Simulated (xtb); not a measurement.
xtb input (GFN2-xTB):

```bash
xtb mol.xyz --gfn 2 --ohess tight --chrg 0 --uhf 1
```
mol.xyz:
```
17

C      2.56093763    -0.11618556    -0.47300246
C      1.09855367     0.18629186    -0.59575591
C      0.34912726    -0.37173777     0.60757981
C     -1.12647525    -0.03173041     0.50812546
C     -1.73832627     0.89596817     1.37907870
C     -1.99524541    -0.72745622    -0.47834880
H      3.00681356     0.33874844     0.43348850
H      3.11138402     0.28867964    -1.33596678
H      2.78437781    -1.20669180    -0.45366085
H      0.67735833    -0.21731837    -1.52971793
H      0.97684120     1.31447393    -0.67463326
H      0.73536753     0.03987149     1.50117494
H     -2.74882129     1.13698000     1.32776412
H     -1.14445040     1.39031311     2.11645448
H     -3.07907106    -0.52043263    -0.43606713
H     -1.86473290    -1.83568036    -0.31575101
H     -1.68757672    -0.50658998    -1.52430573
```

Output:

```
-----------------------------------------------------------
     |                   =====================                   |
     |                           x T B                           |
     |                   =====================                   |
     |                         S. Grimme                         |
     |          Mulliken Center for Theoretical Chemistry        |
     |                    University of Bonn                     |
      -----------------------------------------------------------

   xtb is free software: you can redistribute it and/or modify it under
   the terms of the GNU Lesser General Public License as published by
   the Free Software Foundation, either version 3 of the License, or
   (at your option) any later version.

   xtb is distributed in the hope that it will be useful,
   but WITHOUT ANY WARRANTY; without even the implied warranty of
   MERCHANTABILITY or FITNESS FOR A PARTICULAR PURPOSE.  See the
   GNU Lesser General Public License for more details.

   Cite this work as:
   * C. Bannwarth, E. Caldeweyher, S. Ehlert, A. Hansen, P. Pracht,
     J. Seibert, S. Spicher, S. Grimme, WIREs Comput. Mol. Sci., 2020, 11,
     e01493. DOI: 10.1002/wcms.1493

   for GFN2-xTB:
   * C. Bannwarth, S. Ehlert and S. Grimme., J. Chem. Theory Comput., 2019,
     15, 1652-1671. DOI: 10.1021/acs.jctc.8b01176
   for GFN1-xTB:
   * S. Grimme, C. Bannwarth, P. Shushkov, J. Chem. Theory Comput., 2017,
     13, 1989-2009. DOI: 10.1021/acs.jctc.7b00118
   for GFN0-xTB:
   * P. Pracht, E. Caldeweyher, S. Ehlert, S. Grimme, ChemRxiv, 2019, preprint.
     DOI: 10.26434/chemrxiv.8326202.v1
   for GFN-FF:
   * S. Spicher and S. Grimme, Angew. Chem. Int. Ed., 2020, 59, 15665-15673.
     DOI: 10.1002/anie.202004239

   for ALPB and GBSA implicit solvation:
   * S. Ehlert, M. Stahn, S. Spicher, S. Grimme, J. Chem. Theory Comput.,
     2021, 17, 4250-4261. DOI: 10.1021/acs.jctc.1c00471

   for ddCOSMO and CPCM-X implicit solvation:
   * M. Stahn, S. Ehlert, S. Grimme, J. Phys. Chem. A,
     2023, XX, XXXX-XXXX. DOI: 10.1021/acs.jpca.3c04382

   for DFT-D4:
   * E. Caldeweyher, C. Bannwarth and S. Grimme, J. Chem. Phys., 2017,
     147, 034112. DOI: 10.1063/1.4993215
   * E. Caldeweyher, S. Ehlert, A. Hansen, H. Neugebauer, S. Spicher,
     C. Bannwarth and S. Grimme, J. Chem. Phys., 2019, 150, 154122.
     DOI: 10.1063/1.5090222
   * E. Caldeweyher, J.-M. Mewes, S. Ehlert and S. Grimme, Phys. Chem. Chem. Phys.
     2020, 22, 8499-8512. DOI: 10.1039/D0CP00502A

   for sTDA-xTB:
   * S. Grimme and C. Bannwarth, J. Chem. Phys., 2016, 145, 054103.
     DOI: 10.1063/1.4959605

   in the mass-spec context:
   * V. Asgeirsson, C. Bauer and S. Grimme, Chem. Sci., 2017, 8, 4879.
[...]
           -------------------------------------------------
          |               Frequency Printout                |
           -------------------------------------------------
 projected vibrational frequencies (cm⁻¹)
Molecule has no symmetry elements
It seems to be the C1 point group
eigval :       -0.00    -0.00    -0.00     0.00     0.00     0.00
eigval :       42.04   147.01   160.88   181.20   249.39   331.66
eigval :      433.24   466.96   516.13   538.75   661.62   752.09
eigval :      807.87   881.56   939.48   995.42  1033.96  1039.66
eigval :     1056.22  1094.33  1168.93  1230.64  1255.48  1333.01
eigval :     1372.79  1408.61  1415.23  1446.35  1470.87  1483.27
eigval :     1486.55  1504.38  1504.90  1507.46  2877.57  2915.35
eigval :     3005.11  3018.02  3031.58  3032.79  3038.59  3050.62
eigval :     3083.26  3116.13  3148.95
 reduced masses (amu)
   1:  9.17   2:  9.30   3: 10.46   4:  9.54   5:  9.62   6: 10.35   7:  7.23   8:  1.19
   9:  5.83  10:  8.61  11:  3.95  12:  8.72  13:  8.01  14:  8.11  15:  9.38  16:  1.07
  17:  3.42  18:  3.99  19:  3.22  20:  8.89  21:  5.13  22:  4.29  23:  4.41  24:  5.28
  25:  4.01  26:  8.38  27:  7.41  28:  2.99  29:  3.72  30:  5.86  31:  4.26  32:  3.97
  33:  3.13  34:  6.46  35:  5.67  36:  4.68  37:  1.57  38:  1.92  39:  5.21  40:  1.97
  41:  1.93  42:  1.49  43:  1.93  44:  1.54  45:  1.95  46:  1.95  47:  1.25  48:  1.66
  49:  1.80  50:  1.47  51:  2.10
 IR intensities (km·mol⁻¹)
   1:  0.12   2:  0.24   3:  0.03   4:  0.03   5:  0.12   6:  0.05   7:  0.07   8:  0.23
   9:  0.54  10:  0.02  11:  0.45  12:  0.03  13:  0.42  14:  1.80  15:  0.51  16:  0.48
  17: 10.85  18: 34.86  19:  3.85  20:  6.50  21:  2.63  22:  0.79  23:  3.28  24:  2.20
  25:  1.54  26:  0.33  27: 15.39  28:  0.28  29:  5.71  30:  1.28  31:  2.77  32:  6.11
  33:  1.49  34:  9.82  35:  0.29  36:  5.92  37:  4.00  38:  2.31  39:  4.07  40:  4.70
  41: 33.84  42: 25.47  43: 31.28  44: 21.66  45: 46.72  46: 42.13  47: 24.20  48: 23.83
  49: 41.18  50: 22.07  51: 47.19
 Raman intensities (Ä⁴*amu⁻¹)
   1:  0.00   2:  0.00   3:  0.00   4:  0.00   5:  0.00   6:  0.00   7:  0.00   8:  0.00
   9:  0.00  10:  0.00  11:  0.00  12:  0.00  13:  0.00  14:  0.00  15:  0.00  16:  0.00
  17:  0.00  18:  0.00  19:  0.00  20:  0.00  21:  0.00  22:  0.00  23:  0.00  24:  0.00
  25:  0.00  26:  0.00  27:  0.00  28:  0.00  29:  0.00  30:  0.00  31:  0.00  32:  0.00
  33:  0.00  34:  0.00  35:  0.00  36:  0.00  37:  0.00  38:  0.00  39:  0.00  40:  0.00
  41:  0.00  42:  0.00  43:  0.00  44:  0.00  45:  0.00  46:  0.00  47:  0.00  48:  0.00
  49:  0.00  50:  0.00  51:  0.00
 output can be read by thermo (or use thermo option).
 writing <g98.out> molden fake output.
 recommended (thermochemical) frequency scaling factor: 1.0
           -------------------------------------------------
          |             Thermodynamic Functions             |
           -------------------------------------------------

c1  symmetry found (for desy threshold:  0.10E+00) used in thermo

          ...................................................
          :                      SETUP                      :
          :.................................................:
          :  # frequencies                          45      :
          :  # imaginary freq.                       0      :
          :  linear?                             false      :
          :  only rotor calc.                    false      :
          :  symmetry                               c1      :
          :  rotational number                       1      :
          :  scaling factor                  1.0000000      :
          :  rotor cutoff                   50.0000000 cm⁻¹ :
          :  imag. cutoff                  -20.0000000 cm⁻¹ :
          :.................................................:

    mode    ω/cm⁻¹     T·S(HO)/kcal·mol⁻¹    T·S(FR)/kcal·mol⁻¹   T·S(vib)
   ------------------------------------------------------------------------
       1     42.04    -1.53867 ( 33.32%)    -1.10740 ( 66.68%)    -1.25108
       2    147.01    -0.80814 ( 98.68%)    -0.73690 (  1.32%)    -0.80720
       3    160.88    -0.75712 ( 99.08%)    -0.71020 (  0.92%)    -0.75668
       4    181.20    -0.69051 ( 99.42%)    -0.67499 (  0.58%)    -0.69042
       5    249.39    -0.51725 ( 99.84%)    -0.58039 (  0.16%)    -0.51735
Note: The following floating-point exceptions are signalling: IEEE_UNDERFLOW_FLAG IEEE_DENORMAL
normal termination of xtb
   ------------------------------------------------------------------------

   temp. (K)  partition function   enthalpy   heat capacity  entropy
                                   cal/mol     cal/K/mol   cal/K/mol   J/K/mol
 298.15  VIB   108.                 3261.935     21.935     19.279
         ROT  0.182E+06              888.752      2.981     27.054
         INT  0.197E+08             4150.687     24.916     46.334
         TR   0.734E+27             1481.254      4.968     39.150
         TOT                        5631.9414    29.8842    85.4839   357.6645

       T/K    H(0)-H(T)+PV         H(T)/Eh          T*S/Eh         G(T)/Eh
   ------------------------------------------------------------------------
    298.15    0.897507E-02    0.157593E+00    0.406161E-01    0.116977E+00
   ------------------------------------------------------------------------

         :::::::::::::::::::::::::::::::::::::::::::::::::::::
         ::                  THERMODYNAMIC                  ::
         :::::::::::::::::::::::::::::::::::::::::::::::::::::
         :: total free energy         -18.257654053596 Eh   ::
         ::.................................................::
         :: total energy              -18.374631330677 Eh   ::
         :: zero point energy           0.148618345340 Eh   ::
         :: G(RRHO) w/o ZPVE           -0.031641068259 Eh   ::
         :: G(RRHO) contrib.            0.116977277081 Eh   ::
         :::::::::::::::::::::::::::::::::::::::::::::::::::::

optimized geometry written to: xtbopt.xyz

           -------------------------------------------------
          | TOTAL ENERGY              -18.374631330677 Eh   |
          | TOTAL ENTHALPY            -18.217037915456 Eh   |
          | TOTAL FREE ENERGY         -18.257654053596 Eh   |
          | GRADIENT NORM               0.000086912553 Eh/α |
          | HOMO-LUMO GAP               4.061354894878 eV   |
           -------------------------------------------------

------------------------------------------------------------------------
------------------------------------------------------------------------
 total:
 SCF:
 ANC optimizer:
 analytical hessian:
```
